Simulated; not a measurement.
Values are calculated unless marked as measured or tabulated.
Np V, configuration [Rn] 5f3 (the NIST ground configuration). Level of theory: Dirac Kohn-Sham, PBE, spin-unpolarised, spherical densities, point nucleus; open shells fill j = l - 1/2 first (a radial shooting solver on a logarithmic mesh with Libxc functionals).

Radial electron density D(r) = 4 pi r^2 rho(r):

| r (bohr) | D(r) (e/bohr) |
|---|---|
| 0.0006232 | 13.27 |
| 0.0008379 | 19.67 |
| 0.001127 | 28.77 |
| 0.001502 | 40.91 |
| 0.00202 | 57.31 |
| 0.002694 | 77.07 |
| 0.003622 | 100.1 |
| 0.00487 | 122.6 |
| 0.006496 | 139.2 |
| 0.008733 | 145.3 |
| 0.01174 | 138.9 |
| 0.01566 | 128.6 |
| 0.02105 | 130.6 |
| 0.02831 | 154.3 |
| 0.03776 | 178.6 |
| 0.05076 | 171.4 |
| 0.0677 | 147.4 |
| 0.09102 | 158.7 |
| 0.1224 | 174.4 |
| 0.1632 | 131.9 |
| 0.2195 | 110.4 |
| 0.295 | 126.8 |
| 0.3935 | 86.03 |
| 0.5291 | 45.93 |
| 0.7113 | 37.84 |
| 0.9487 | 23.83 |
| 1.276 | 13.45 |
| 1.701 | 7.830 |
| 2.287 | 2.584 |
| 3.075 | 0.3613 |
| 4.102 | 0.01877 |
| 5.514 | 0.0002263 |

D(r) has 4 maxima, at r = 0.00859, 0.0416, 0.116, 0.286 bohr, and minima at 0.0178, 0.0728, 0.206 bohr, inside which lie 2.08, 10.85, 30.25 electrons.

Run time: the calculation behind this took 0.22 s of wall time on one thread of Arm Neoverse V2. The host was shared with other jobs, which can slow a run.
